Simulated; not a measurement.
`S=C=[N][GeH3]` + `C=C(C)C=O` → `C=[C]([GeH3])C=O` + `CN=C=S`  (formal exchange of groups at a Ge–N bond)

Isolated molecules relaxed with PBE0-D4/def2-TZVP; ΔE leaves out vibrations. CCSD(T)/CBS adds triple-zeta CCSD(T) − MP2 to the extrapolated MP2 energy (def2 sets, frozen cores). This one scheme is used for every species. DFT in def2-TZVPP. B3LYP here is the variant with VWN-RPA as its local correlation; programs differ in this. For Ge outer-core shells are correlated without core-valence functions, which leaves a few kJ/mol of doubt a bond. Scalar relativity is left out up to krypton. One conformer a species, not always the lowest.

(1) Is it downhill or uphill in electronic energy at CCSD(T)/CBS, and by how much? (Estimate.)

(2) What do these levels give: r2SCAN-D4, PBE0-D4, B3LYP-D4, ωB97M-V, B2PLYP, PBE0, HF/def2-TZVPP, MP2/def2-TZVPP, SCS-MP2/def2-TZVPP, CCSD(T)/def2-TZVPP, MP2/def2-QZVPP, HF/CBS(def2)? (Best estimate.)

Largest T1 diagnostic among the species: 0.016.

Answers

(1) The calculation gave: Uphill: ΔE = +91.5 kJ/mol.

(2) The program gave: r2SCAN-D4 91.2, PBE0-D4 87.0, B3LYP-D4 88.5, ωB97M-V 92.1, B2PLYP 92.9, PBE0 87.7, HF/def2-TZVPP 106.4, MP2/def2-TZVPP 94.5, SCS-MP2/def2-TZVPP 95.3, CCSD(T)/def2-TZVPP 92.7, MP2/def2-QZVPP 94.4, HF/CBS(def2) 108.2 kJ/mol.

From PBE to PBE0 (25 % exact exchange), in def2-TZVPP and without D4, ΔE moves by +5.6 kJ/mol. In def2-TZVPP, CCSD(T) changes the Hartree–Fock value by −13.7 kJ/mol (the triples alone add −1.7 kJ/mol) and MP2 changes it by −11.9 kJ/mol.

Wall-clock times of runs on species here (7 to 11 atoms): PBE0-D4/def2-TZVPP single point (4 runs), 2.2 to 3.6 s each; B97M-V/def2-TZVPP single point (3 runs), 6.5 to 7.5 s each; PBE0-D4/def2-TZVP relaxation (4 runs), 19 to 68 s each; PBE0-D4/def2-TZVP vibrational analysis (3 runs), 75 s to 2.2 min each. They ran on 2 to 4 threads of various AMD EPYC, Arm Neoverse and Intel Xeon processors. The hosts were shared, and the program was a development build.
